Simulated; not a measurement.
Computed with an electronic-structure code on PBE0-D4/def2-TZVP structures; ΔE is electronic, products minus reactants. CCSD(T)/CBS is the MP2 limit (def2-TZVPP, def2-QZVPP) plus CCSD(T) − MP2 in def2-TZVPP, frozen cores. This one scheme is used for every species. DFT in def2-TZVPP. B3LYP here is the variant with VWN-RPA as its local correlation; programs differ in this. For Ge outer-core shells are correlated without core-valence functions, which leaves a few kJ/mol of doubt a bond. Scalar relativity is left out up to krypton. Each species was taken in one conformer, which may not be the lowest.

Reaction (ligand exchange at a B–N bond): `N[BH][GeH3]` + CH₃NH₂ → `CN[BH][GeH3]` + NH₃

(1) Is it downhill or uphill in electronic energy at CCSD(T)/CBS, and by how much? (An estimate is asked.)

(2) What do these levels give: PBE0-D4, B3LYP-D4, B2PLYP, B3LYP, CCSD(T)/def2-TZVPP, HF/CBS(def2)? (Best estimate.)

Largest T1 diagnostic among the species: 0.013.

Results:

(1) Computed: Downhill: ΔE = -13.5 kJ/mol.

(2) The program gave: PBE0-D4 -11.3, B3LYP-D4 -11.3, B2PLYP -9.0, B3LYP -6.1, CCSD(T)/def2-TZVPP -12.7, HF/CBS(def2) -0.5 kJ/mol.

In def2-TZVPP, CCSD(T) changes the Hartree–Fock value by −12.3 kJ/mol (the triples alone add −2.0 kJ/mol) and MP2 changes it by −13.3 kJ/mol. The D4 term adds −5.2 kJ/mol with B3LYP and −3.0 kJ/mol with PBE0; it sums over pairs of atoms, weighted by their polarisabilities, and B3LYP, whose exchange is more repulsive, gets the larger term.

Wall times of runs on species here (4 to 12 atoms): PBE0-D4/def2-TZVPP single point (4 runs), 0.46 to 4.2 s each on 2 to 4 threads; PBE0-D4/def2-TZVP vibrational analysis (3 runs), 7.5 to 37 s each on 2 threads. They ran on various AMD EPYC and Intel Xeon processors (where recorded). Some hosts were shared, so the times are rough. The program was a development build.
